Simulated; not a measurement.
# Nudged elastic band run: ClFH4OW

Input file:

```yaml
crystal:
  periodic: [false, false, false]
  atoms:
    - { symbol: W, position_ang: [0.144097, -0.178343, 0.033046] }
    - { symbol: Cl, position_ang: [0.867918, -0.384972, 2.204747] }
    - { symbol: H, position_ang: [1.399758, 0.958103, 0.059164] }
    - { symbol: H, position_ang: [0.01161, 1.489458, 0.408749] }
    - { symbol: H, position_ang: [-1.404589, 0.426916, 0.240367] }
    - { symbol: F, position_ang: [-0.273801, -2.061315, 0.108025] }
    - { symbol: O, position_ang: [0.259945, 0.026504, -1.78731] }
    - { symbol: H, position_ang: [0.744159, 0.386049, -2.542588] }
basis:
  gaussian: { orbitals: def2-SVP }
hamiltonian:
  xc: b3lyp
  dispersion: d4
neb:
  order_check: false
  images: 9
  f_tol: 0.05
  max_iterations: 42
  final_atoms:
    - { symbol: W, position_ang: [0.02610185, -0.55853106, -0.71672469] }
    - { symbol: Cl, position_ang: [0.68914742, 0.95720719, 2.85915734] }
    - { symbol: H, position_ang: [0.53298489, 0.78817102, 1.57002708] }
    - { symbol: H, position_ang: [1.51536315, -0.14348097, -0.05330586] }
    - { symbol: H, position_ang: [-1.01173693, 0.41449876, 0.1813026] }
    - { symbol: F, position_ang: [-0.24198081, -2.14979386, 0.17950156] }
    - { symbol: O, position_ang: [0.12916199, 0.52782489, -2.19035939] }
    - { symbol: H, position_ang: [0.11005544, 0.82650403, -3.10539864] }
  initial_path:
    images:
      - { positions_ang: [[0.144097, -0.178343, 0.033046], [0.867918, -0.384972, 2.204747], [1.399758, 0.958103, 0.059164], [0.01161, 1.489458, 0.408749], [-1.404589, 0.426916, 0.240367], [-0.273801, -2.061315, 0.108025], [0.259945, 0.026504, -1.78731], [0.744159, 0.386049, -2.542588]] }
      - { positions_ang: [[0.11466188, -0.14103758, 0.02639464], [0.91479716, -0.30572881, 2.23220745], [1.48272744, 0.76003848, 0.17067223], [0.01795442, 1.53704404, 0.3221273], [-1.46815585, 0.35242257, 0.19012024], [-0.22964021, -2.01724398, 0.09157262], [0.20959644, 0.01732973, -1.81784447], [0.70715571, 0.45957555, -2.49105]] }
      - { positions_ang: [[0.08522677, -0.10373217, 0.01974328], [0.96167631, -0.22648561, 2.25966789], [1.56569688, 0.56197396, 0.28218047], [0.02429884, 1.58463009, 0.23550559], [-1.53172269, 0.27792914, 0.13987348], [-0.18547941, -1.97317297, 0.07512024], [0.15924788, 0.00815546, -1.84837894], [0.67015242, 0.5331021, -2.439512]] }
      - { positions_ang: [[0.05579165, -0.06642675, 0.01309192], [1.00855547, -0.14724242, 2.28712834], [1.64866632, 0.36390943, 0.3936887], [0.03064325, 1.63221613, 0.14888389], [-1.59528954, 0.20343572, 0.08962672], [-0.14131862, -1.92910195, 0.05866786], [0.10889932, -0.00101881, -1.87891341], [0.63314914, 0.60662865, -2.38797401]] }
      - { positions_ang: [[0.02635654, -0.02912134, 0.00644055], [1.05543463, -0.06799923, 2.31458878], [1.73163576, 0.16584491, 0.50519694], [0.03698767, 1.67980218, 0.06226218], [-1.65885638, 0.12894229, 0.03937996], [-0.09715782, -1.88503093, 0.04221548], [0.05855076, -0.01019308, -1.90944788], [0.59614585, 0.6801552, -2.33643601]] }
      - { positions_ang: [[-0.00307858, 0.00818408, -0.00021081], [1.10231379, 0.01124397, 2.34204923], [1.8146052, -0.03221961, 0.61670517], [0.04333209, 1.72738822, -0.02435952], [-1.72242323, 0.05444886, -0.0108668], [-0.05299703, -1.84095991, 0.0257631], [0.0082022, -0.01936736, -1.93998236], [0.55914256, 0.75368175, -2.28489801]] }
      - { positions_ang: [[0.00275751, -0.10515895, -0.14351358], [1.01968051, 0.20043661, 2.44547085], [1.55828114, 0.13185852, 0.80736955], [0.3377383, 1.35321438, -0.03014879], [-1.58028597, 0.12645884, 0.02756708], [-0.09079379, -1.9027267, 0.05651079], [0.03239415, 0.09007109, -1.99005776], [0.46932514, 0.7682462, -2.44899814]] }
      - { positions_ang: [[0.00859359, -0.21850198, -0.28681636], [0.93704724, 0.38962926, 2.54889247], [1.30195708, 0.29593664, 0.99803394], [0.63214451, 0.97904055, -0.03593806], [-1.43814871, 0.19846882, 0.06600096], [-0.12859054, -1.96449349, 0.08725849], [0.05658611, 0.19950954, -2.04013317], [0.37950771, 0.78281066, -2.61309826]] }
      - { positions_ang: [[0.01442968, -0.33184501, -0.43011914], [0.85441397, 0.5788219, 2.6523141], [1.04563302, 0.46001477, 1.18869832], [0.92655072, 0.60486671, -0.04172733], [-1.29601145, 0.2704788, 0.10443484], [-0.1663873, -2.02626028, 0.11800618], [0.08077807, 0.30894799, -2.09020858], [0.28969029, 0.79737512, -2.77719839]] }
      - { positions_ang: [[0.02026576, -0.44518803, -0.57342191], [0.7717807, 0.76801455, 2.75573572], [0.78930895, 0.62409289, 1.3793627], [1.22095694, 0.23069287, -0.04751659], [-1.15387419, 0.34248878, 0.14286872], [-0.20418405, -2.08802707, 0.14875387], [0.10497003, 0.41838644, -2.14028399], [0.19987287, 0.81193957, -2.94129852]] }
      - { positions_ang: [[0.02610185, -0.55853106, -0.71672469], [0.68914742, 0.95720719, 2.85915734], [0.53298489, 0.78817102, 1.57002708], [1.51536315, -0.14348097, -0.05330586], [-1.01173693, 0.41449876, 0.1813026], [-0.24198081, -2.14979386, 0.17950156], [0.12916199, 0.52782489, -2.19035939], [0.11005544, 0.82650403, -3.10539864]] }
```

Command:

```bash
$ dft run input.yaml --threads 2 --pin off --max-ram 3072MiB --backend cpu --events-out ev --progress --plain --runs-dir out
```

Output, in part (warnings, iteration lines, the closing report on the highest movable image, with atoms numbered from 0):

```
NEB end point (image 0): max|allowed force component| = 1.472e-2 eV/Å (the criterion of neb.relax_end_points is 1.000e-2)
NEB end point (image 10): max|allowed force component| = 1.329e-2 eV/Å (the criterion of neb.relax_end_points is 1.000e-2)
NEB iter   1: max|band force component| = 9.253e0 eV/Å  barrier→ = 4.7528 eV  barrier← = 3.3680 eV  Δτ_max = 0.2000 Å  (411 SCF iters)
NEB iter   2: max|band force component| = 2.140e0 eV/Å  barrier→ = 2.7331 eV  barrier← = 1.3482 eV  Δτ_max = 0.2000 Å  (376 SCF iters)
NEB iter   3: max|band force component| = 1.859e0 eV/Å  barrier→ = 2.3220 eV  barrier← = 0.9372 eV  Δτ_max = 0.2000 Å  (364 SCF iters)
NEB iter   4: max|band force component| = 8.272e0 eV/Å  barrier→ = 2.2465 eV  barrier← = 0.8616 eV  Δτ_max = 0.1053 Å  (363 SCF iters)
NEB iter   5: max|band force component| = 1.282e0 eV/Å  barrier→ = 1.9781 eV  barrier← = 0.5932 eV  Δτ_max = 0.2000 Å  (340 SCF iters)
NEB iter   6: max|band force component| = 2.268e0 eV/Å  barrier→ = 1.9177 eV  barrier← = 0.5328 eV  Δτ_max = 0.1010 Å  (335 SCF iters)
NEB iter   7: max|band force component| = 1.971e0 eV/Å  barrier→ = 1.8870 eV  barrier← = 0.5022 eV  Δτ_max = 0.0998 Å  (329 SCF iters)
NEB iter   8: max|band force component| = 1.172e0 eV/Å  barrier→ = 1.8358 eV  barrier← = 0.4510 eV  Δτ_max = 0.1003 Å  (334 SCF iters)
NEB iter   9: max|band force component| = 6.532e-1 eV/Å  barrier→ = 1.7798 eV  barrier← = 0.3949 eV  Δτ_max = 0.1017 Å  (326 SCF iters)
NEB iter  10: max|band force component| = 8.264e-1 eV/Å  barrier→ = 1.7892 eV  barrier← = 0.4043 eV  Δτ_max = 0.0502 Å  (327 SCF iters)
NEB iter  11: max|band force component| = 9.166e-1 eV/Å  barrier→ = 1.7832 eV  barrier← = 0.3984 eV  Δτ_max = 0.0250 Å  (330 SCF iters)
NEB iter  12: max|band force component| = 3.048e-1 eV/Å  barrier→ = 1.7642 eV  barrier← = 0.3793 eV  CI = image 4  Δτ_max = 0.0500 Å  (334 SCF iters)
NEB iter  13: max|band force component| = 7.346e-1 eV/Å  barrier→ = 1.7359 eV  barrier← = 0.3510 eV  CI = image 4  Δτ_max = 0.0250 Å  (327 SCF iters)
NEB iter  14: max|band force component| = 2.435e-1 eV/Å  barrier→ = 1.7244 eV  barrier← = 0.3395 eV  CI = image 4  Δτ_max = 0.0501 Å  (323 SCF iters)
NEB iter  15: max|band force component| = 1.986e-1 eV/Å  barrier→ = 1.7171 eV  barrier← = 0.3323 eV  CI = image 4  Δτ_max = 0.0507 Å  (326 SCF iters)
NEB iter  16: max|band force component| = 2.282e-1 eV/Å  barrier→ = 1.7062 eV  barrier← = 0.3213 eV  CI = image 4  Δτ_max = 0.0251 Å  (325 SCF iters)
NEB iter  17: max|band force component| = 2.031e-1 eV/Å  barrier→ = 1.7054 eV  barrier← = 0.3205 eV  CI = image 4  Δτ_max = 0.0252 Å  (333 SCF iters)
NEB iter  18: max|band force component| = 2.129e-1 eV/Å  barrier→ = 1.7078 eV  barrier← = 0.3230 eV  CI = image 4  Δτ_max = 0.0252 Å  (335 SCF iters)
NEB iter  19: max|band force component| = 1.696e-1 eV/Å  barrier→ = 1.7094 eV  barrier← = 0.3245 eV  CI = image 4  Δτ_max = 0.0505 Å  (323 SCF iters)
NEB iter  20: max|band force component| = 2.199e-1 eV/Å  barrier→ = 1.7099 eV  barrier← = 0.3250 eV  CI = image 4  Δτ_max = 0.0496 Å  (323 SCF iters)
NEB iter  21: max|band force component| = 2.968e-1 eV/Å  barrier→ = 1.7099 eV  barrier← = 0.3251 eV  CI = image 4  Δτ_max = 0.0491 Å  (335 SCF iters)
NEB iter  22: max|band force component| = 3.112e-1 eV/Å  barrier→ = 1.7099 eV  barrier← = 0.3250 eV  CI = image 4  Δτ_max = 0.0494 Å  (327 SCF iters)
NEB iter  23: max|band force component| = 2.698e-1 eV/Å  barrier→ = 1.7099 eV  barrier← = 0.3250 eV  CI = image 4  Δτ_max = 0.0505 Å  (329 SCF iters)
NEB iter  24: max|band force component| = 1.790e-1 eV/Å  barrier→ = 1.7097 eV  barrier← = 0.3248 eV  CI = image 4  Δτ_max = 0.0508 Å  (317 SCF iters)
NEB iter  25: max|band force component| = 1.322e-1 eV/Å  barrier→ = 1.7098 eV  barrier← = 0.3249 eV  CI = image 4  Δτ_max = 0.0504 Å  (318 SCF iters)
NEB iter  26: max|band force component| = 1.145e-1 eV/Å  barrier→ = 1.7099 eV  barrier← = 0.3250 eV  CI = image 4  Δτ_max = 0.0501 Å  (322 SCF iters)
NEB iter  27: max|band force component| = 1.182e-1 eV/Å  barrier→ = 1.7098 eV  barrier← = 0.3250 eV  CI = image 4  Δτ_max = 0.0253 Å  (302 SCF iters)
NEB iter  28: max|band force component| = 7.038e-2 eV/Å  barrier→ = 1.7098 eV  barrier← = 0.3249 eV  CI = image 4  Δτ_max = 0.0126 Å  (318 SCF iters)
NEB iter  29: max|band force component| = 4.954e-2 eV/Å  barrier→ = 1.7098 eV  barrier← = 0.3249 eV  CI = image 4  Δτ_max = 0.0000 Å  (614 SCF iters)
Total energy: -19171.49106422 eV, -704.5393017068 hartree
Atom 0 at    -0.007006    -0.263203    -0.385050 Å, force     0.001718    -0.007318     0.003821 eV/Å
Atom 1 at     0.842454    -0.007682     2.356073 Å, force     0.000927     0.000302    -0.001248 eV/Å
Atom 2 at     1.386033     0.125992     1.064424 Å, force    -0.000492    -0.000224     0.001481 eV/Å
Atom 3 at     0.393664     1.300569     0.120218 Å, force    -0.000305    -0.000276     0.000014 eV/Å
Atom 4 at    -1.406946     0.467339     0.200318 Å, force    -0.000004    -0.000237    -0.000508 eV/Å
Atom 5 at     0.164340    -1.988620     0.306385 Å, force    -0.000729     0.004497    -0.001195 eV/Å
Atom 6 at     0.275683     0.168780    -2.141878 Å, force    -0.004112     0.006408    -0.000526 eV/Å
Atom 7 at     0.100875     0.859224    -2.796291 Å, force     0.002996    -0.003153    -0.001838 eV/Å
Dipole moment:     0.021089     0.237987    -0.765401 e Å
```

The forces met the threshold. A vibrational analysis at the climbing image gives one clearly imaginary mode, 144i cm⁻¹: a first-order saddle point. The orbitals stay closed-shell, which can raise the energy where a bond breaks towards radicals; this wasn't checked here.

Final band (atoms are numbered from 1 in the order of the input):

```
image  path coordinate (Å)  energy (eV)  W1–Cl2 (Å)  W1–H3 (Å)  Cl2–H3 (Å)
    0                 0.00         0.00        2.30       1.69        2.59
    1                 0.63         0.01        2.30       1.68        2.66
    2                 1.26         0.19        2.34       1.65        2.46
    3                 1.89         1.19        2.55       1.69        1.93
    4                 2.52         1.71        2.88       2.05        1.41
    5                 3.18         1.62        3.40       2.54        1.31
    6                 3.84         1.50        3.76       2.78        1.31
    7                 4.50         1.44        4.10       3.09        1.30
    8                 5.16         1.42        4.04       2.99        1.30
    9                 5.82         1.39        3.94       2.80        1.30
   10                 6.48         1.38        3.94       2.70        1.31
```

Time of the run: 12 min on 2 threads of Arm Neoverse V2 (shared host), peak memory 0.21 GiB.
